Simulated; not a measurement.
Species: Mc. Configuration: [Rn] 5f14 6d10 7s2 7p3 (a chosen configuration; the ground configuration is not known). All-electron calculation, scalar-relativistic Kohn-Sham, SOGGA, spin-unpolarised, spherical densities, point nucleus. Program: a radial shooting solver on a logarithmic mesh with Libxc functionals.

X-ray form factor f0, the Fourier transform of the density (f0(0) = 115):

sin(theta)/lambda (1/angstrom),f0 (electrons)
0.05,113.327
0.1,109.160
0.15,103.921
0.2,98.445
0.25,93.075
0.3,87.961
0.4,78.756
0.5,70.961
0.6,64.378
0.8,53.928
1,46.093
1.25,38.917
1.5,33.680
2,25.934

Cost: the calculation behind this took 0.32 s of wall time on one thread of Arm Neoverse N1. The host was shared, so the time is rough.
